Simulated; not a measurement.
`OCBF` + `O[SiH2]S` → `O[SiH2]SBF` + CH₃OH  (ligand exchange at a B–C bond)

Gas-phase electronic energies from the program, PBE0-D4/def2-TZVP geometries. CCSD(T)/CBS is the MP2 limit (def2-TZVPP, def2-QZVPP) plus CCSD(T) − MP2 in def2-TZVPP, frozen cores. This one scheme is used for every species. Functionals use def2-TZVPP. Each species was taken in one conformer, which may not be the lowest.

(1) Is it downhill or uphill in electronic energy at CCSD(T)/CBS, and by how much? (Best estimate.)

(2) What do these levels give: PBE-D4, r2SCAN-D4, ωB97X-V, SCS-MP2/def2-TZVPP, CCSD/def2-TZVPP, CCSD(T)/def2-TZVPP? (An estimate is asked.)

Largest T1 diagnostic among the species: 0.013.

Answers

(1) The program gave: Downhill: ΔE = -71.3 kJ/mol.

(2) The calculation gave: PBE-D4 -71.8, r2SCAN-D4 -72.3, ωB97X-V -67.9, SCS-MP2/def2-TZVPP -74.5, CCSD/def2-TZVPP -69.2, CCSD(T)/def2-TZVPP -71.8 kJ/mol.

In def2-TZVPP, CCSD(T) changes the Hartree–Fock value by −5.1 kJ/mol (the triples alone add −2.6 kJ/mol) and MP2 changes it by −10.4 kJ/mol. The D4 term adds −3.3 kJ/mol with B3LYP and −1.9 kJ/mol with PBE0; it sums over pairs of atoms, weighted by their polarisabilities, and B3LYP, whose exchange is more repulsive, gets the larger term.

B3LYP here is the variant with VWN-RPA as its local correlation; programs differ in this.

Wall times of runs on species here (6 to 9 atoms): PBE-D4/def2-TZVPP single point (4 runs), 1.4 to 3.9 s each on 2 to 4 threads; PBE0-D4/def2-TZVP vibrational analysis (2 runs), 29 s to 1.9 min each on 2 threads. They ran on various AMD EPYC and Intel Xeon processors (where recorded). Some hosts were shared with other jobs. The program was a development build.
